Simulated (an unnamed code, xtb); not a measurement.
One start relaxed at several levels (xtb for GFN2-xTB, else the unnamed code in def2-TZVP; correlated levels with the program's default frozen cores; the unnamed code runs restricted): boric acid (intended: SMILES OB(O)O), torsions set: O1-B2-O3-H6 = 180 deg, O1-B2-O4-H7 = -60 deg.

```xyz
7

O      0.7676    -1.0708     0.4464
B      0.0089    -0.0878    -0.0826
O     -1.2359     0.1323     0.4522
O      0.5309     0.6235    -1.1148
H      0.3440    -1.5263     1.1730
H     -1.7597     0.8323     0.0657
H      1.3443     1.0966    -0.9401
```
Charge 0, spin multiplicity 1.

MP2 started from a stationary point reached with PBE0-D3(BJ)/def2-TZVP. Bonds are judged by distance (1.2 times the sum of covalent radii, 1.32 for bridging hydrogen, 1.5 where pieces are held stiffly; atoms across a flat four-ring of two O, N, S or halogen bridges, and doubly bridged s-block atoms, are not joined).

```
level        first stationary point  lowering from it (kcal/mol)  final structure  point group  B–O bonds (Å)  O–H bonds (Å)  lowest mode (cm⁻¹)  rough cost (core-s, shared machine)
-----------  ----------------------  ---------------------------  ---------------  -----------  -------------  -------------  ------------------  -----------------------------------
GFN2-xTB                    minimum                          0.0       same bonds          C3h          1.360          0.956                 385                                    -
PBE-D3(BJ)                  minimum                          0.0       same bonds          C3h          1.379          0.971                 413                                   30
PBE0-D3(BJ)                 minimum                          0.0       same bonds          C3h          1.366          0.959                 428                                   50
MP2                         minimum                          0.0       same bonds          C3h          1.373          0.964                 430       100 (from a pre-relaxed start)
```
